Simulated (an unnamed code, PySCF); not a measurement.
Reaction 4 R1 + R2 → P1 + 3 P2 + P3, each structure at its B3LYP-D3(BJ)/def2-TZVP stationary point, reached from a drawn start (curvature not checked).
P1: CH4 (SMILES C), charge 0, multiplicity 1.
R1: H2 (SMILES [H][H]), charge 0, multiplicity 1.
P2, HCl (SMILES Cl) (charge 0, multiplicity 1):
```xyz
2

Cl     0.000     0.000     0.641
H      0.000     0.000    -0.641
```
P3: SiH4 (SMILES [SiH4]), charge 0, multiplicity 1.
R2: CH3Cl3Si (SMILES C[Si](Cl)(Cl)Cl), charge 0, multiplicity 1.

P less R. No zero-point or thermal terms.

Frozen-core correlation throughout. CBS(a, b) extrapolates the correlation energy as X⁻³ and adds the Hartree–Fock energy of set b.

The values were computed with the unnamed code (Gaussian basis) for Hartree–Fock, density functionals and correlated methods; PySCF for the D3/D4 terms. Each number belongs to the level named beside it.

PBE/def2-TZVPP gives 2.111 eV for the reaction energy.

**Question.** How do the other levels lie against it? Give each less PBE: PBE-D3(BJ)/def2-TZVPP, r2SCAN/def2-TZVPP, B3LYP/def2-TZVPP, wB97M-V/def2-TZVPP, B2PLYP/def2-TZVPP, MP2/CBS(cc-pV(T+d)Z, cc-pV(Q+d)Z), MP2/CBS(cc-pV(T+d)Z, cc-pV(Q+d)Z) + ΔCCSD(T)/cc-pV(T+d)Z.

**Answer.** PBE-D3(BJ)/def2-TZVPP 0.173; r2SCAN/def2-TZVPP 0.286; B3LYP/def2-TZVPP -0.238; wB97M-V/def2-TZVPP 0.198; B2PLYP/def2-TZVPP -0.028; MP2/CBS(cc-pV(T+d)Z, cc-pV(Q+d)Z) 0.551; MP2/CBS(cc-pV(T+d)Z, cc-pV(Q+d)Z) + ΔCCSD(T)/cc-pV(T+d)Z 0.161 eV. 5 of 7 lie above PBE; the widest gap is to MP2/CBS(cc-pV(T+d)Z, cc-pV(Q+d)Z).

The unnamed code is a quantum-chemistry and plane-wave program.
